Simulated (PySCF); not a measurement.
Several orderings of computed values.

All species are isolated and taken at one optimised geometry, non-relativistic unless stated; the electronic structure was computed with PySCF and density fitting.

Dipoles, sizes and rotational constants follow the conformer. The torsions of the flexible species, by atom-mapped SMILES:
- `[CH3:1][S:2][CH2:3][PH:4][C:5]([CH3:6])([CH3:7])[CH3:8]`: C1–S2–C3–P4 155°, S2–C3–P4–C5 73°, C3–P4–C5–C6 -166°
- `[cH:1]1[n:2][c:3]([CH:4]2[CH2:5][SiH2:6][CH2:7]2)[cH:8][nH:9]1`: N2–C3–C4–C5 54°
- `[CH3:1][CH2:2][n:3]1[cH:4][c:5]([CH3:6])[n+:7]([CH3:8])[n:9]1`: C1–C2–N3–C4 81°
- `[CH3:1][CH2:2][C@H:3]([F:4])[SiH:5]([O:6][CH3:7])[O:8][CH3:9]`: C1–C2–C3–F4 -170°, C2–C3–Si5–O6 173°, C3–Si5–O6–C7 -60°, C3–Si5–O8–C9 -173°
- `[CH3:1][CH2:2][c:3]1[n:4][n:5][cH:6][cH:7][c:8]1[SiH3:9]`: C1–C2–C3–N4 -87°
- `[CH2:1]=[C:2]([CH3:3])[CH2:4][O:5][CH3:6]`: C1–C2–C4–O5 -123°, C2–C4–O5–C6 180°
- `[CH2:1]=[N:2][CH2:3][SiH2:4][n:5]1[cH:6][cH:7][cH:8][cH:9]1`: C1–N2–C3–Si4 109°, N2–C3–Si4–N5 61°, C3–Si4–N5–C6 95°
- `[CH2:1]=[CH:2][O:3][CH:4]([CH3:5])[CH3:6]`: C1–C2–O3–C4 0°, C2–O3–C4–C5 -158°

The conformers of `O=S(=O)(Cl)C1CCCC1` aren't listed.

Task: Rank by HOMO–LUMO gap, lowest first (PBE0/pcSseg-1 at GFN2-xTB geometries).
A. `CSCPC(C)(C)C`
B. `C1C(c2nc[nH]c2)C[SiH2]1`
C. `CCc1nnccc1[SiH3]`
D. `CC[C@H](F)[SiH](OC)OC`
E. `n1(cc([n+](C)n1)C)CC`

Result: C (4.99 eV), A (6.75 eV), E (7.04 eV), B (7.22 eV), D (8.57 eV).

Task: Give the two extremes of that set in kcal/mol.

Result: `CCc1nnccc1[SiH3]`: 115 kcal/mol; `CC[C@H](F)[SiH](OC)OC`: 198 kcal/mol.

Task: Rank by smallest rotational constant, lowest first (GFN2-xTB).
A. `CCc1nnccc1[SiH3]`
B. `[O-][C]1CC(Cl)=CO1` [radical]
C. `CSCPC(C)(C)C`
D. `C=COC(C)C`
E. `C=C(C)COC`
F. `C=NC[SiH2]n1cccc1`
G. `CCn1cc(C)[n+](C)n1`

Result: C (0.682 GHz), F (0.733 GHz), A (0.817 GHz), G (0.906 GHz), B (1.060 GHz), E (1.734 GHz), D (2.023 GHz).

Task: Give the two extremes of that set in cm⁻¹.

Result: `CSCPC(C)(C)C`: 0.0228 cm⁻¹; `C=COC(C)C`: 0.0675 cm⁻¹.

Task: Rank by dipole moment, highest first (PBE0/pcSseg-1 at GFN2-xTB geometries).
A. `O(C)[SiH]([C@@H](F)CC)OC`
B. `CCc1nnccc1[SiH3]`
C. `N(=C)C[SiH2]n1cccc1`
D. `C=COC(C)C`
E. `C=C(C)COC`

Result: B (3.66 D), C (2.91 D), A (1.40 D), E (1.23 D), D (1.05 D).

Task: Rank by HOMO energy, highest first (PBE0/pcSseg-1 at GFN2-xTB geometries).
A. `CCn1cc(C)[n+](C)n1`
B. `O=S(=O)(Cl)C1CCCC1`
C. `c1nc(C2C[SiH2]C2)c[nH]1`
D. `CO[SiH]([C@H](CC)F)OC`

Result: C (-6.46 eV), D (-7.61 eV), B (-8.97 eV), A (-12.59 eV).

Time and hardware: 10 timed runs behind this (inputs of 10 to 23 atoms) needed 13 s to 2.1 min of wall time each (median 42 s), on one thread of various Arm Neoverse and Intel Xeon processors (where recorded). Some hosts were shared, so the times are rough.
